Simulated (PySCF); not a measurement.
Input of a driver script around PySCF for `C1[C@H]2[C@@H]3[C@H]2[C@@H]2[C@H]1[C@H]32`, coordinates in Å (PBE0-D3(BJ)/def2-SVP geometry):
```
{"job": {"kind": "xas", "xc": "BHandHLYP", "basis": {"default": "aug-pcX-1", "H": "pcseg-1"}}, "charge": 0, "multiplicity": 1}
C      1.529080    -0.077035     0.112157
C      0.521750    -1.094556    -0.364293
C     -0.797391    -0.912208     0.345924
C     -0.629131    -0.417383    -1.067453
C     -0.588596     1.035056    -0.554229
C      0.581755     1.062282     0.398354
C     -0.757080     0.540231     0.859235
H      2.267377     0.177723    -0.665703
H      2.066862    -0.410990     1.014583
H      0.818358    -2.097545    -0.679788
H     -1.412328    -1.726787     0.729895
H     -1.088551    -0.774662    -1.989614
H     -1.013233     1.914377    -1.039589
H      0.933320     2.024773     0.777126
H     -1.337764     0.962204     1.680128
```

What does the run print?

```
coarse grid: 12568 points
cycle   1  E = -271.1581223735  dE =  1.862e+00  |g| = 3.042e-01  |ddm| = 6.785e+00
cycle   2  E = -271.1788871358  dE = -2.076e-02  |g| = 1.987e-01  |ddm| = 1.100e+00
cycle   3  E = -271.1875860618  dE = -8.699e-03  |g| = 7.576e-02  |ddm| = 4.482e-01
cycle   4  E = -271.1888930296  dE = -1.307e-03  |g| = 7.350e-03  |ddm| = 1.604e-01
cycle   5  E = -271.1889048573  dE = -1.183e-05  |g| = 2.812e-03  |ddm| = 1.895e-02
cycle   6  E = -271.1889066299  dE = -1.773e-06  |g| = 4.408e-04  |ddm| = 6.952e-03
final grid: 121432 points
cycle   7  E = -271.2397307216  dE = -8.755e-05  |g| = 3.456e-03  |ddm| = 9.160e-02
cycle   8  E = -271.2397308100  dE = -8.835e-08  |g| = 3.220e-03  |ddm| = 1.502e-02
cycle   9  E = -271.2397331776  dE = -2.368e-06  |g| = 2.793e-04  |ddm| = 6.156e-03
cycle  10  E = -271.2397331979  dE = -2.035e-08  |g| = 8.330e-05  |ddm| = 8.056e-04
cycle  11  E = -271.2397331994  dE = -1.529e-09  |g| = 1.802e-05  |ddm| = 2.143e-04
cycle  12  E = -271.2397331996  dE = -1.166e-10  |g| = 3.208e-06  |ddm| = 8.509e-05
converged SCF energy = -271.2397331996

C K edge
   eV          f      from atoms
  285.575   0.01331   C0
  285.808   0.01041   C1 C5
  285.809   0.01086   C5 C1
  285.817   0.00001   C2 C3 C4
  285.823   0.00675   C4 C2 C6
  285.827   0.04082   C3 C6 C2
  285.836   0.02056   C6 C4 C3
  286.086   0.02051   C0
  286.162   0.00000   C4 C2 C6
  286.167   0.00023   C4 C2 C6
  286.170   0.07599   C3 C6 C2
  286.182   0.03419   C3 C6 C2
  286.473   0.00009   C1 C5
  286.473   0.07465   C5 C1
  286.703   0.00215   C0
  286.890   0.00104   C0
  286.902   0.00000   C2 C3 C4
  286.906   0.00054   C4 C2 C6
  286.911   0.01984   C3 C6 C2
  286.915   0.00975   C6 C4 C3
  286.953   0.00689   C1 C5
  286.954   0.00005   C5 C1
  287.021   0.00001   C2 C3 C4
  287.023   0.00067   C4 C6 C2
  287.031   0.00076   C3 C2
  287.031   0.00125   C6 C4
  287.033   0.01412   C1 C5
  287.033   0.00004   C5 C1
  287.101   0.00002   C1 C5
  287.102   0.00059   C5 C1
```

The calculation used core-valence-separated Tamm–Dancoff BHandHLYP/aug-pcX-1 (pcseg-1 on H) in PySCF, non-relativistic, gas phase, PBE0-D3(BJ)/def2-SVP geometry. Atoms in this output count from 0. Absolute energies from this functional tend to lie a few eV below measured edges; no shift was applied. The SCF starts on a coarse grid and ends on the final one.

Carbon edge (atoms now counted from 1; roots within 0.03 eV on like atoms summed, the top roots left aside). The first line with a tenth or more of the strongest one's intensity is at 285.57 eV (f = 0.013), with the hole on C1 (ring CH2 carbon). The strongest listed is at 286.17 eV (f = 0.110, sum of 4; C3/C4/C5/C7).

Kohn–Sham HOMO -7.50 eV, LUMO 0.67 eV, dipole moment 0.02 D.

Time and hardware: the PySCF run behind this (15 atoms in its input) took 39 s of wall time on one thread (processor not recorded).
